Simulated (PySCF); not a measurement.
**4-formylbenzoic acid (O=Cc1ccc(C(=O)O)cc1, C₈H₆O₃)**

Cartesian coordinates in Å; atom numbers follow the order of the lines, from 1:
```xyz
17

O    -3.7213    0.7498    1.0279
C    -3.1321    0.0487    0.2458
C    -1.6566    0.0039    0.1093
C    -1.0646   -0.8438   -0.8326
C     0.3183   -0.8819   -0.9596
C     1.1134   -0.0721   -0.1427
C     2.5895   -0.1478   -0.3223
O     3.1400   -0.8492   -1.1323
O     3.2591    0.6496    0.5187
C     0.5235    0.7782    0.8030
C    -0.8581    0.8141    0.9258
H    -3.6840   -0.6351   -0.4493
H    -1.6958   -1.4734   -1.4664
H     0.8111   -1.5309   -1.6859
H     4.2000    0.5285    0.3207
H     1.1584    1.4029    1.4327
H    -1.3520    1.4648    1.6509
```

Method: PySCF, quadratic response CAM-B3LYP/aug-cc-pVDZ first hyperpolarisability, Taylor convention, gas phase. Geometry: PBE0-D3(BJ)/def2-SVP.

Give the tensor of the second harmonic β(−2ω;ω,ω) at 1907 nm in the axes of these coordinates.

In au, Taylor convention; rows are the first index (the induced dipole):
```tsv
	xx	yy	zz	xy	xz	yz
x	+34.1	+27.4	+31.8	+5.0	+4.4	+27.1
y	+5.0	+26.3	+16.3	+27.3	+27.1	+16.9
z	+4.4	+16.9	+23.5	+27.1	+31.7	+16.3
```
Norm of βᵢ = ⅓ Σⱼ (βᵢⱼⱼ + βⱼᵢⱼ + βⱼⱼᵢ): 113.8 au, hyper-Rayleigh value 48.0 au.

The PySCF run behind this (17 atoms in its input) took 89 s (wall time) on one thread of Intel Xeon Platinum 8375C, with a peak memory of 1.4 GiB. The host was shared with other jobs, which can slow a run.
